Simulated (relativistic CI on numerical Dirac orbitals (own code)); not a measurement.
Radial Dirac CI calculation of Np2+.

Command:

```sh
python run_levels.py task.json out
```

Input:

```
atom Np  Z=93  charge=2  electrons=91
nucleus A=237  rms_radius_fm=5.7436
hamiltonian dirac-coulomb  breit=on  qed=on  c_scale=1
orbitals kli  potential=per-configuration
slater_scale 0.5
correlation none
mixing on
grid step=0.0125 r_max=107.9
scf mixing=0.4 start=green max_iterations=150 tolerance=2e-08 node_fill=0.05
configurations
  [Rn] 5f5
  [Rn] 5f4 7s
  [Rn] 5f3 7s2
end
```

Output:

```
SCF 1: [Rn] 5f5
 iter      energy (Ha)   residual   last orbital (Ha)
    1    -28800.377328   2.95e+00     -2.36470
    2    -28842.322370   1.04e+00     -1.49648
    3    -28845.630474   3.87e-01     -1.36652
    4    -28846.071279   1.61e-01     -1.45221
    5    -28846.136924   7.96e-02     -1.41988
    6    -28846.147476   1.36e-02     -1.37843
    7    -28846.149033   8.10e-03     -1.38135
    8    -28846.151200   1.05e-03     -1.38621
    9    -28846.151079   3.50e-04     -1.38584
   10    -28846.151015   7.15e-06     -1.38565
   11    -28846.151016   7.88e-08     -1.38566
   12    -28846.151016   5.15e-08     -1.38566
   13    -28846.151016   9.74e-09     -1.38566
SCF 2: [Rn] 5f4 7s
 iter      energy (Ha)   residual   last orbital (Ha)
    1    -28803.416421   2.84e+00     -0.94193
    2    -28842.194152   1.05e+00     -0.71591
    3    -28845.711936   3.71e-01     -0.66842
    4    -28845.822533   3.37e-01     -0.68327
    5    -28846.163844   1.19e-01     -0.70210
    6    -28846.176406   7.51e-02     -0.69557
    7    -28846.177422   9.52e-03     -0.68038
    8    -28846.177634   8.22e-03     -0.67787
    9    -28846.178549   8.39e-03     -0.67624
   10    -28846.178410   6.41e-03     -0.67396
   11    -28846.178406   5.85e-03     -0.67296
   12    -28846.178368   3.99e-05     -0.66242
   13    -28846.178372   7.36e-06     -0.66243
   14    -28846.178373   2.07e-06     -0.66243
   15    -28846.178373   5.10e-07     -0.66243
   16    -28846.178373   4.68e-08     -0.66243
   17    -28846.178373   2.64e-08     -0.66243
   18    -28846.178373   1.04e-08     -0.66243
SCF 3: [Rn] 5f3 7s2
 iter      energy (Ha)   residual   last orbital (Ha)
    1    -28806.002016   2.70e+00     -0.94193
    2    -28841.926060   1.06e+00     -0.73810
    3    -28845.635357   3.61e-01     -0.69854
    4    -28846.035494   9.55e-02     -0.71827
    5    -28846.044080   6.33e-02     -0.71379
    6    -28846.044263   7.05e-03     -0.70253
    7    -28846.045246   2.26e-03     -0.70355
    8    -28846.045852   6.90e-04     -0.70390
    9    -28846.045741   6.23e-06     -0.70377
   10    -28846.045742   6.77e-06     -0.70377
   11    -28846.045742   1.13e-06     -0.70377
   12    -28846.045741   8.71e-08     -0.70377
   13    -28846.045741   2.01e-09     -0.70377
orbital energies (Ha): 5p3/2 -7.8981  5d3/2 -4.5031  5d5/2 -4.1899  6s -2.3840  6p1/2 -1.7222  6p3/2 -1.3857  5f5/2 -0.7211  5f7/2 -0.6891
configuration averages (Ha): Dirac-Coulomb, Breit, QED
  5f5                         -28846.151016   39.087134   27.579316
  5f4 7s                      -28846.178373   39.090786   27.580858
  5f3 7s2                     -28846.045741   39.095100   27.582704
levels: no., configuration, term, J, E (cm-1), weight
   1 5f4 7s                 6I   7/2              0.0  0.72
   2 5f4 7s                 6I   9/2            933.8  0.35
   3 5f5                    6H*  5/2           3887.5  0.53
   4 5f4 7s                 6I   11/2          4601.6  0.63
   5 5f4 7s                 6I   9/2           4649.2  0.48
   6 5f4 7s                 4F   3/2           6223.7  0.32
   7 5f4 7s                 6F   5/2           6385.8  0.20
   8 5f5                    6H*  7/2           6728.6  0.73
   9 5f4 7s                 6I   13/2          7300.3  0.67
  10 5f4 7s                 4I   11/2          7880.3  0.54
  11 5f4 7s                 6F   1/2           8374.1  0.74
  12 5f5                    6F*  5/2           8526.2  0.32
  13 5f4 7s                 4G   7/2           8796.2  0.26
  14 5f5                    6F*  3/2           8817.6  0.57
lowest total energy -28779.622411 Ha
end: converged
```

Against the reference input this run has: Slater scale 0.5. The reference run ends at -28779.685741 Ha with Breit and QED terms.

With so few configurations and no correlation the model can put configurations in the wrong order; the tabulated ground configuration is [Rn] 5f5. Terms and fine structure of an open d or f shell near neutrality can be off by tens of per cent either way. Levels that differ in their count of f electrons can be misplaced by tens of thousands of cm⁻¹.
